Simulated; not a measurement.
Results of a calculation; reference values are marked as such.
Hs5+, configuration [Rn] 5f14 6d3.

Code: a radial shooting solver on a logarithmic mesh with Libxc functionals. Model: scalar-relativistic Kohn-Sham, PBE, spin-polarised, spherical densities, finite nucleus; open shells are filled with parallel spins first (spin-orbit coupling, left out, can overturn this in heavy ions); Fermi nuclear charge, rms radius 5.97 fm (estimated from 0.836 A^(1/3) + 0.57 fm).

Energy parts (eV):
| part | energy |
|---|---|
| total | -1157024.10 |
| kinetic | 1485999.66 |
| electron-nucleus | -3037039.11 |
| Hartree | 411282.23 |
| exchange-correlation | -17266.89 |

Orbitals (lengths in bohr, moments of r in powers of bohr; r(90%) holds 90 % of the orbital's charge):
orbital  occ.  eigenvalue (eV)   <1/r>      <r^2>  r(90%)      <r>
1s down     1        -174182.9   170.6  0.0001598  0.0199  0.01051
1s up       1        -174182.9   170.6  0.0001598  0.0199  0.01051
2s up       1        -34875.02   40.31   0.002334  0.0696  0.04408
2s down     1        -34874.91   40.31   0.002334  0.0696  0.04408
2p up       3        -26886.08   29.84   0.002340  0.0717  0.04359
2p down     3        -26885.98   29.84   0.002340  0.0717  0.04359
3s up       1        -9287.599   14.50    0.01511   0.169   0.1147
3s down     1        -9287.563   14.50    0.01511   0.169   0.1147
3p up       3        -7143.485   11.65    0.01764   0.185   0.1231
3p down     3        -7143.448   11.65    0.01764   0.185   0.1231
3d up       5        -5736.992   10.56    0.01498   0.175   0.1133
3d down     5        -5736.918   10.56    0.01498   0.175   0.1133
4s up       1        -2633.174   6.352    0.06771   0.350   0.2449
4s down     1        -2633.087   6.352    0.06771   0.350   0.2449
4p up       3        -1938.140   5.268    0.08395   0.392   0.2720
4p down     3        -1938.063   5.268    0.08395   0.392   0.2720
4d up       5        -1402.323   4.727    0.09054   0.413   0.2808
4d down     5        -1402.230   4.727    0.09053   0.413   0.2808
4f up       7        -889.5868   4.376    0.08286   0.408   0.2679
4f down     7        -889.4982   4.376    0.08285   0.408   0.2679
5s up       1        -695.6075   2.989     0.2656   0.685   0.4874
5s down     1        -695.3922   2.989     0.2657   0.685   0.4875
5p up       3        -467.1379   2.478     0.3519   0.793   0.5600
5p down     3        -466.9548   2.477     0.3519   0.793   0.5601
5d up       5        -275.9009   2.104     0.4594   0.919   0.6367
5d down     5        -275.7210   2.105     0.4589   0.919   0.6364
6s up       1        -162.1761   1.322      1.163    1.44    1.022
6s down     1        -161.1608   1.331      1.151    1.43    1.017
6p up       3        -104.0104   1.028      1.790    1.80    1.267
6p down     3        -102.0887   1.038      1.767    1.79    1.258
5f up       7        -100.5250   1.631     0.7467    1.22   0.7982
5f down     7        -100.0624   1.639     0.7365    1.21   0.7935
6d up       3         -57.7824  0.7478      3.220    2.45    1.693
6d down     0         -55.2321  0.7497      3.231    2.46    1.694

The highest occupied level is 6d up at -57.782 eV. Spin moment in Bohr magnetons: 3. The spin density at the nucleus is -135.8 e/bohr^3 (1s -0.6, 2s -8.1, 3s 2.9, 4s 4.9, 5s 1.0, 6s -136.0). For comparison, the ionisation energy in NIST's Atomic Spectra Database is 64.0 eV (semi-empirical). In exact Kohn-Sham theory the highest level is minus the ionisation energy, but local and semilocal functionals leave it too shallow, through self-interaction and a potential that decays too fast; potentials with the right tail come closer.

Run time: the run behind this took 0.48 s on one thread (processor not recorded).
